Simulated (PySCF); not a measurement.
# A survey of 29Si NMR shifts

PySCF 2.14 calculation with shieldings: GIAO PBE0/pcSseg-1 and coordinates at the GFN2-xTB level; equivalent nuclei averaged, no solvent model, one conformer, relativity neglected.

Shieldings were converted by a linear fit to measured shifts: 29Si (scatter 8.9 ppm rms, 25.8 ppm with the 6 outliers that the fit left out vs TMS, solution or neat liquid). Occasional misses reach two or three times the rms, and more in compound classes unlike the fitted ones.

(1) Give the 29Si shifts of `COC(=O)[Si](C)([SiH3])[SiH3]`, `CS[C@@H]1CC[Si@@H]1SC`.

(2) Match the shifts 10.8, -30.3, -59.2, -82.2, -123.0 ppm to `O=C(C[SiH2]O)C(F)F`, `C/C(=C\F)[SiH]1SC=CS1`, `CCS[C@@H]1C[Si@@H]1SC`, `CCS[C@H]1C[SiH2]1`, `C=CCO[Si](N)(O)O`.

Answers

(1) 
```csv
compound,environment,δ (ppm)
[CH3:1][O:2][C:3](=[O:4])[Si:5]([CH3:6])([SiH3:7])[SiH3:8],"Si5: silicon bonded to 2 C, 2 Si",-57.9
[CH3:1][O:2][C:3](=[O:4])[Si:5]([CH3:6])([SiH3:7])[SiH3:8],"Si7/8: silicon bonded to Si, 3 H (×2)",-96.8
CS[C@@H]1CC[Si@@H]1SC,"silicon bonded to 2 C, S, H, in a 4-membered ring",3.0
```

(2) 10.8: C/C(=C\F)[SiH]1SC=CS1 (silicon bonded to C, 2 S, H, in a 5-membered ring); -30.3: O=C(C[SiH2]O)C(F)F (silicon bonded to C, O, 2 H); -59.2: C=CCO[Si](N)(O)O (silicon bonded to N, 3 O); -82.2: CCS[C@@H]1C[Si@@H]1SC (silicon bonded to 2 C, S, H, in a 3-membered ring); -123.0: CCS[C@H]1C[SiH2]1 (silicon bonded to 2 C, 2 H, in a 3-membered ring).

Run times: 7 timed runs behind this (PBE0/pcSseg-1 NMR shielding; inputs of 14 to 20 atoms) took 28 to 84 s of wall time each (median 45 s), on one thread of various Arm Neoverse processors. The hosts were shared, so the times are rough.
